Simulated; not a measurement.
A CCSD(T) single point on C$_{2}$H$_{9}$GeN, SMILES `CC[NH][GeH3]`.

```yaml
crystal:
  periodic: [false, false, false]
  atoms:
    - {symbol: C, position_ang: [-0.912774, 1.771474, -0.275972]}
    - {symbol: C, position_ang: [-0.259569, 0.593704, 0.419457]}
    - {symbol: N, position_ang: [0.248937, -0.369348, -0.542186]}
    - {symbol: Ge, position_ang: [0.831078, -1.998658, 0.079600]}
    - {symbol: H, position_ang: [-0.187391, 2.309182, -0.893956]}
    - {symbol: H, position_ang: [-1.318747, 2.479844, 0.450363]}
    - {symbol: H, position_ang: [-1.721961, 1.431552, -0.925393]}
    - {symbol: H, position_ang: [-1.003243, 0.084924, 1.043454]}
    - {symbol: H, position_ang: [0.516450, 0.964288, 1.109059]}
    - {symbol: H, position_ang: [0.902711, 0.063160, -1.181909]}
    - {symbol: H, position_ang: [1.380588, -2.774211, -1.126910]}
    - {symbol: H, position_ang: [-0.386637, -2.707552, 0.694736]}
    - {symbol: H, position_ang: [1.931058, -1.882958, 1.164554]}
basis:
  gaussian: {orbitals: def2-SVP}
correlation: {method: ccsd_t}
```

```sh
$ dft run in.yaml --threads 2 --pin off --events-out ev --progress --plain --max-ram 22528MiB --backend cuda --devices 0, --max-vram 18GiB
```

Output of the program, abridged:

```
Functional definition: HF
1216 factors; integrals over basis functions are off by at most 1.3e-3 eV
mean field evaluation 1: about -60145.7358 eV, gradient 3.2e1 eV
mean field evaluation 2: about -60145.8118 eV, gradient 3.2e1 eV
mean field evaluation 4: about -60148.6281 eV, gradient 3.9e0 eV
mean field evaluation 8: about -60148.6741 eV, gradient 1.3e-4 eV
mean field -60148.67413915 eV, -2210.4230043782 hartree, gradient 1.6e-6 eV, S^2 0.000000; 0 other end points of the search recorded, 0 dependent functions left out
12 core orbitals not correlated: weight in the atoms' cores, before any rotation towards them, 1.000 or more for the frozen orbitals, at most 0.000 for the correlated occupied ones
reference -60148.67413915 eV, -2210.4230043782 hartree; 18, 18 occupied and 89, 89 virtual orbitals, 1216 factors
second order -19.04562768 eV of doubles, -0.00000000 eV of singles
cycle   1  -19.66241442 eV  change   -6.2e-1 eV  update   9.6e-2
cycle   2  -20.25768635 eV  change   -6.0e-1 eV  update   2.8e-2
cycle   3  -20.34567121 eV  change   -8.8e-2 eV  update   1.2e-2
cycle   4  -20.34206533 eV  change    3.6e-3 eV  update   2.8e-3
cycle   5  -20.34304729 eV  change   -9.8e-4 eV  update   1.0e-3
cycle   6  -20.34262419 eV  change    4.2e-4 eV  update   3.3e-4
cycle   7  -20.34254287 eV  change    8.1e-5 eV  update   1.4e-4
cycle   8  -20.34254237 eV  change    5.0e-7 eV  update   5.1e-5
cycle   9  -20.34253843 eV  change    3.9e-6 eV  update   1.7e-5
perturbative correction -0.57026677 eV, -0.0209569174 hartree
Total energy: -60169.58694436 eV, -2211.1915357944 hartree
```

Hardware: 2 threads of an AMD EPYC 7R13 on a shared host and a share of an NVIDIA H100 80 GB. Wall time 3.2 s, peak host memory 0.81 GiB.

Correlation energy per correlated electron: -0.581 eV. T1 diagnostic: 0.0093.
